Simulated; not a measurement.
Reactions of BGeH₅O (`[BH2][GeH2][OH]`).

Isolated molecules relaxed with PBE0-D4/def2-TZVP; ΔE leaves out vibrations. CBS: MP2 limit from def2 TZ/QZ plus the TZ coupled-cluster correction, frozen cores. This one scheme is used for every species. Functionals use def2-TZVPP. B3LYP here is the variant with VWN-RPA as its local correlation; programs differ in this. For Br, Ge, Se outer-core shells are correlated without core-valence functions, which leaves a few kJ/mol of doubt a bond. Scalar relativity is left out up to krypton. One conformer a species, not always the lowest.

| reaction | B3LYP-D4 (kJ/mol) | CCSD(T)/CBS(def2) (kJ/mol) |
| --- | --- | --- |
| `[BH2][GeH2][OH]` + `[BH2][AlH][OH]` → `B[O][AlH][BH2]` + `[OH][GeH3]` | -161 | -150 |
| `[BH2][GeH2][OH]` + H₂ → `[OH][GeH3]` + BH₃ | -26 | -23 |
| `[BH2][GeH2][OH]` + `CCB(C)[SiH3]` → `[OH][GeH2][SiH3]` + `BB(C)CC` | -36 | -30 |
| `[BH2][GeH2][OH]` + `CC(O)[SiH3]` → `BOC(C)[SiH3]` + `[OH][GeH3]` | -169 | -161 |
| `[BH2][GeH2][OH]` + HBr → `[BH2][GeH2][Br]` + H₂O | -64 | -66 |
| `[BH2][GeH2][OH]` + `O[SiH3]` → `[OH][GeH2][O][SiH3]` + BH₃ | -68 | -66 |
| `[BH2][GeH2][OH]` + H–F → `[OH][GeH2][F]` + BH₃ | -87 | -77 |
| `[BH2][GeH2][OH]` + SiH₄ → `[BH2][GeH2][SiH3]` + H₂O | -2 | -9 |
| `[BH2][GeH2][OH]` + `[OH][GeH2][SeH]` → `[OH][GeH2][GeH2][OH]` + `B[SeH]` | -61 | -58 |
| `[BH2][GeH2][OH]` + `CCN[SiH3]` → `BN([SiH3])CC` + `[OH][GeH3]` | -160 | -157 |

Largest T1 diagnostic: 0.014, for `B[O][AlH][BH2]`.

Wall-clock times of runs on species here (2 to 16 atoms): PBE0-D4/def2-TZVPP single point (25 runs), 0.05 to 10 s each; PBE0-D4/def2-TZVP vibrational analysis (21 runs), 0.15 s to 7.2 min each. They ran on 2 to 4 threads of various AMD EPYC, Arm Neoverse and Intel Xeon processors (where recorded). Some hosts were shared, so the times are rough. The program was a development build.
